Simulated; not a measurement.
Reactions of C₂H₆BFS (`CCB(F)S`).

Isolated molecules relaxed with PBE0-D4/def2-TZVP; ΔE leaves out vibrations. CBS: MP2 limit from def2 TZ/QZ plus the TZ coupled-cluster correction, frozen cores. This one scheme is used for every species. DFT in def2-TZVPP. For Ga outer-core shells are correlated without core-valence functions, which leaves a few kJ/mol of doubt a bond. Scalar relativity is left out up to krypton. One conformer a species, not always the lowest.

| reaction | CCSD(T)/CBS(def2) (kJ/mol) |
| --- | --- |
| `CCB(F)S` + H₂O → `CCB(O)S` + H–F | ? |
| `CCB(F)S` + H₂ → `FBS` + `CC` | -16 |
| `CCB(F)S` + `C=[CH][GaH][Cl]` → `C=CB(F)CC` + `[SH][GaH][Cl]` | -36 |
| `CCB(F)S` + H–F → `FB(F)S` + `CC` | -131 |
| `CCB(F)S` + CH₃NH₂ → `CNB(F)S` + `CC` | -113 |

Question: Fill in the missing values. (Estimate.)

Answer: Computed: `CCB(F)S` + H₂O → `CCB(O)S` + H–F: +10.4 kJ/mol.

Largest T1 diagnostic: 0.014, for `FBS`.

Wall times of runs on species here: PBE0-D4/def2-TZVP vibrational analysis (11 runs), 0.15 s to 4.6 min each. They ran on 2 to 4 threads of various AMD EPYC and Arm Neoverse processors (where recorded). Some shared hosts; development build.
